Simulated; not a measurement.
The numbers below are computed, except where a source is named.
Q: These are the eigenvalues of the occupied orbitals of an atom or ion with whole-number occupations (Ry). Level of theory: scalar-relativistic Kohn-Sham, HCTH/407, spin-polarised, spherical densities, finite nucleus; Fermi nuclear charge, rms radius of each element as measured or else 0.836 A^(1/3) + 0.57 fm (a radial shooting solver on a logarithmic mesh with Libxc functionals).

1s up: -14829.30
1s down: -14829.30
2s up: -3048.104
2s down: -3048.104
2p up: -2260.494
2p down: -2260.493
3s up: -821.1180
3s down: -821.1175
3p up: -611.5217
3p down: -611.5212
3d up: -489.0322
3d down: -489.0318
4s up: -236.9274
4s down: -236.9269
4p up: -169.1241
4p down: -169.1234
4d up: -122.5538
4d down: -122.5532
4f up: -79.95507
4f down: -79.95443
5s up: -62.74021
5s down: -62.73906
5p up: -40.03191
5p down: -40.03078
5d up: -22.93358
5d down: -22.93198
6s up: -12.01592
6s down: -12.01277
5f up: -7.35563
5f down: -7.35347
6p up: -5.74703
6p down: -5.74663
6d up: -1.28979
6d down: -1.27442
7s up: -1.16557
7s down: -1.11008
7p up: -0.26390

Which element is it, and in what charge state? The configuration may be excited. Open shells, if any, are filled with parallel spins first.

A: Z = 114, flerovium, charge 0: Fl in [Rn] 5f14 6d10 7s2 7p2. The list shows which subshells hold electrons but not how many an open one holds; the 1s level, -7414.7 hartree, gives Z - s = 121.8 by -(Z - s)^2/2, which with screening and relativity narrows Z to a few neighbours, and the depths of the outer levels then fix element, charge and occupations together.

Run time: the calculation behind this took 0.66 s (wall time) on one thread (processor not recorded).
